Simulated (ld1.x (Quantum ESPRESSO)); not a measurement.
## Logarithmic derivatives: Pr, RRKJ

* Element: praseodymium
* Generator: ld1.x (Quantum ESPRESSO) 7.5
* Type: norm-conserving RRKJ (Kleinman–Bylander form)
* Functional: PBEsol
* Relativity: non-relativistic
* Frozen core: [Kr] 4d10
* Valence charge: 13
* Reference configuration: 4f3 5s2 5p6 5d0 6s1.75 6p0 (charge +0.25)
* Partial waves: 5p (bound): rc 3.00 bohr; 5d (bound, empty): rc 2.35 bohr; 4f (bound): rc 1.55 bohr; 5s (bound): rc 2.70 bohr
* Local potential: the s channel
* Core correction: a·sin(br)/r model core inside 0.70 bohr

Occupied shells without a wave of their own: 6s. They enter only through the test configuration that unscreens the potential, and ld1.x also counts them in the model core charge.

The phase is arctan(r·u′/u) with u = r·R(r), unwrapped; energies in Ry, scanned from -5 to 5 Ry. A pole is an energy at which the radial function vanishes at the test radius. The pseudo phase is shifted by a multiple of π to meet the all-electron one at the reference energy, and phase errors are pseudo minus all-electron; the curves can meet again beyond the range given. Levels narrower than the energy grid can be missing from the lists of poles.

Problem. For each channel, where are the poles, and over which energies does the pseudopotential scatter like the atom?

Solution.

```
channel  radius (bohr)  reference energy (Ry)  poles, all-electron  poles, pseudo  unbroken range about the reference energy with phases within 0.05 rad  phase error 1 Ry above the reference energy (rad)
      s           3.25                  -2.69          -2.62, 2.23    -2.62, 0.92                                                             below -1.1                                             -0.015
      p           3.25                  -1.65          -1.50, 3.12    -1.51, 1.36                                                             below -0.7                                             -0.052
      d           3.25                  -0.28           0.33, 4.92           0.34                                                              below 1.8                                             +0.004
      f           3.25                  -0.40          -0.36, 2.67    -0.36, 2.67                                                              below 0.5                                             -0.065
```

The potential misses its own reference levels by up to 1.1 eV, so it is not fit for use. ld1.x takes every shell without a wave as core, so the model core holds the 6s electrons as well and exchange and correlation see them twice. This cancels in the reference configuration, but the file is broken for other ones, and its errors say nothing about a proper core correction.

Phases in the p channel:

| E (Ry) | all-electron | pseudo |
| --- | --- | --- |
| -5.00 | 1.421 | 1.421 |
| -4.74 | 1.416 | 1.415 |
| -4.48 | 1.410 | 1.410 |
| -4.22 | 1.404 | 1.403 |
| -3.96 | 1.396 | 1.395 |
| -3.70 | 1.388 | 1.387 |
| -3.44 | 1.378 | 1.376 |
| -3.18 | 1.365 | 1.363 |
| -2.92 | 1.349 | 1.347 |
| -2.66 | 1.327 | 1.323 |
| -2.40 | 1.292 | 1.286 |
| -2.14 | 1.220 | 1.212 |
| -1.88 | 0.916 | 0.895 |
| -1.62 | -1.383 | -1.383 |
| -1.36 | -1.664 | -1.672 |
| -1.10 | -1.745 | -1.762 |
| -0.84 | -1.799 | -1.831 |
| -0.58 | -1.852 | -1.914 |
| -0.32 | -1.916 | -2.050 |
| -0.06 | -2.007 | -2.365 |
| 0.20 | -2.159 | -3.300 |
| 0.46 | -2.456 | -4.188 |
| 0.72 | -3.075 | -4.482 |
| 0.98 | -3.810 | -4.611 |
| 1.24 | -4.207 | -4.686 |
| 1.50 | -4.396 | -4.739 |
| 1.76 | -4.502 | -4.784 |
| 2.02 | -4.570 | -4.826 |
| 2.28 | -4.617 | -4.871 |
| 2.54 | -4.653 | -4.925 |
| 2.80 | -4.682 | -4.998 |
| 3.06 | -4.707 | -5.112 |
| 3.32 | -4.730 | -5.324 |
| 3.58 | -4.751 | -5.808 |
| 3.84 | -4.771 | -6.663 |
| 4.10 | -4.793 | -7.217 |
| 4.36 | -4.817 | -7.455 |
| 4.62 | -4.844 | -7.576 |
| 4.88 | -4.877 | -7.648 |

The calculation behind this took 4.4 s (wall time) on one thread (processor not recorded).
